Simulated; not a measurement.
All-electron atom: neutral praseodymium in [Kr] 4d10 4f3 5s2 5p4 6s2 6p2 (not the ground configuration).

Calculated with a radial shooting solver on a logarithmic mesh with Libxc functionals: Dirac Kohn-Sham, PW91, spin-unpolarised, spherical densities, point nucleus; open shells fill j = l - 1/2 first.

Energy parts (hartree):
part                       energy
total                  -9242.1339
kinetic                 9942.0393
electron-nucleus      -22531.9670
Hartree                 3565.2064
exchange-correlation    -217.4126

Orbitals (lengths in bohr, moments of r in powers of bohr; r(max) is where P^2 peaks):
orbital  occ.  eigenvalue (hartree)   r(max)
1s1/2       2             -1535.944  0.01541
2s1/2       2             -247.3133  0.08740
2p1/2       2             -233.7660  0.06650
2p3/2       4             -216.0361  0.07185
3s1/2       2             -53.64054   0.2493
3p1/2       2             -47.87888   0.2360
3p3/2       4             -44.36609   0.2476
3d3/2       4             -34.31194   0.1986
3d5/2       6             -33.55470   0.2018
4s1/2       2             -10.95964   0.5794
4p1/2       2              -8.80450   0.5878
4p3/2       4              -8.04903   0.6126
4d3/2       4              -4.51121   0.6314
4d5/2       6              -4.37876   0.6396
5s1/2       2              -1.77338    1.341
5p1/2       2              -1.17695    1.460
5p3/2       2              -1.06309    1.525
4f5/2       3              -0.41007   0.6873
4f7/2       0              -0.39643   0.6924
6s1/2       2              -0.23142    3.353
6p1/2       2              -0.11491    4.005
6p3/2       0              -0.10222    4.187

The highest occupied level is 6p1/2 at -3.127 eV. The configuration is held as typed, so some empty levels lie below it. Summed over all electrons, <r^2> = 113.5 bohr^2, which gives a Langevin (diamagnetic) susceptibility term of -89.9 x 10^-6 cm^3/mol. The density falls to 0.001 e/bohr^3 at r = 5.84 bohr.

Timing: the calculation behind this took 0.19 s of wall time on one thread (processor not recorded).
